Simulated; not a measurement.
The numbers below are computed, except where a source is named.
Species: Cm IV. Configuration: [Hg] 5f7 6p5.5 7p0.5 (fractional occupations, a model configuration).

Level of theory: scalar-relativistic Kohn-Sham, BP86, spin-unpolarised, spherical densities, finite nucleus; Fermi nuclear charge, rms radius 5.8153 fm (a radial shooting solver on a logarithmic mesh with Libxc functionals).

Energy parts (hartree):
part                       energy
total                 -31200.1509
kinetic                37334.0542
electron-nucleus      -79459.9424
Hartree                11437.5212
exchange-correlation    -511.7839

Orbitals (lengths in bohr, moments of r in powers of bohr; <r^-3> diverges for s and p1/2):
| orbital | occ. | eigenvalue (hartree) | <r> | <r^-3> | <1/r> |
|---|---|---|---|---|---|
| 1s | 2 | -4731.204 | 0.01280 | - | 132.6 |
| 2s | 2 | -900.3327 | 0.05371 | - | 31.29 |
| 2p | 6 | -737.0304 | 0.05064 | 57060 | 25.51 |
| 3s | 2 | -231.3011 | 0.1387 | - | 11.49 |
| 3p | 6 | -186.4069 | 0.1439 | 14070 | 9.880 |
| 3d | 10 | -149.8579 | 0.1312 | 1502 | 9.118 |
| 4s | 2 | -61.23880 | 0.2989 | - | 5.029 |
| 4p | 6 | -46.59229 | 0.3237 | 3785 | 4.376 |
| 4d | 10 | -32.69272 | 0.3351 | 371.4 | 3.952 |
| 4f | 14 | -18.28777 | 0.3275 | 84.54 | 3.613 |
| 5s | 2 | -14.72441 | 0.6133 | - | 2.302 |
| 5p | 6 | -10.09565 | 0.6923 | 941.1 | 1.974 |
| 5d | 10 | -5.44766 | 0.8043 | 76.71 | 1.651 |
| 5f | 7 | -1.23823 | 1.186 | 8.826 | 1.113 |
| 6s | 2 | -3.04660 | 1.336 | - | 0.9901 |
| 6p | 5.5 | -1.92267 | 1.636 | 156.5 | 0.7886 |
| 6d | 0 | -0.92045 | 2.348 | 7.538 | 0.5374 |
| 6f | 0 | -0.37626 | 4.731 | 0.4249 | 0.2599 |
| 7s | 0 | -0.90673 | 3.055 | - | 0.4154 |
| 7p | 0.5 | -0.65946 | 3.811 | 27.85 | 0.3301 |

The highest occupied level is 7p at -17.945 eV. The configuration is held as typed, so some empty levels lie below it. The electron density at the nucleus is 9.655e+06 e/bohr^3 (large components only). Summed over all electrons, <r^2> = 56.13 bohr^2, which gives a Langevin (diamagnetic) susceptibility term of -44.5 x 10^-6 cm^3/mol.

Run on one thread of a shared host, so times are rough (Intel(R) Xeon(R) Platinum 8488C): 0.2 s of CPU time, 0.22 s wall, 16 iterations on 2297 mesh points.
